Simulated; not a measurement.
(1) Predict a relaxed structure of trans-ReH(PMe2Ph)(CO)4 (C12H12O4PRe), charge 0, singlet, at PBE-D4/def2-SVP.

## Answers

(1) 
```xyz
30

C     2.056    0.975    0.759
C     1.291   -1.793    0.933
C    -0.724    0.264    0.994
C    -1.906    0.554    0.289
C    -3.075    0.921    0.975
C    -3.073    1.002    2.375
C    -1.898    0.715    3.089
C    -0.732    0.349    2.403
C     1.750   -2.093   -2.436
C    -0.202    1.366   -2.671
C    -0.962   -1.375   -2.482
C     2.495    0.598   -2.601
O     2.333   -3.095   -2.523
O    -0.749    2.364   -2.908
O    -1.951   -1.972   -2.605
O     3.506    1.143   -2.778
P     0.815   -0.219    0.087
Re    0.759   -0.362   -2.377
H     0.759   -0.474   -4.097
H     2.075    0.983    1.866
H     3.058    0.696    0.376
H     1.810    1.988    0.388
H     2.280   -2.113    0.552
H     1.339   -1.681    2.034
H     0.548   -2.572    0.676
H    -1.912    0.492   -0.808
H    -3.991    1.145    0.408
H    -3.989    1.290    2.913
H    -1.890    0.777    4.188
H     0.180    0.127    2.981
```
Point group Cs (tolerance 0.1 Å). The metal has 6 neighbours: C 2.00 Å, C 2.00 Å, C 2.00 Å, C 2.00 Å, P 2.47 Å, H 1.72 Å. This is one stationary point.

In the def2 sets Re takes a core potential; there is no spin–orbit coupling. The restricted singlet is unstable towards broken spin symmetry in Hartree–Fock (as tested in another run); at PBE-D4/def2-SVP this wasn't settled. Another isomer (singlet) lies 0.16 eV lower at PBE0-D4/def2-TZVP; other spin states weren't run for this one.

Timing: the PBE-D4/def2-SVP relaxation behind this (30 atoms in its input) took 33 s of wall time on one NVIDIA H100 GPU, with 2 threads of AMD EPYC 7R13. The command was `dft run in.yaml --threads 2 --pin off --events-out ev --progress --plain --max-ram 32768MiB --backend cuda --devices 0, --max-vram 18GiB`. The host and GPU were shared, and the program was a development build.
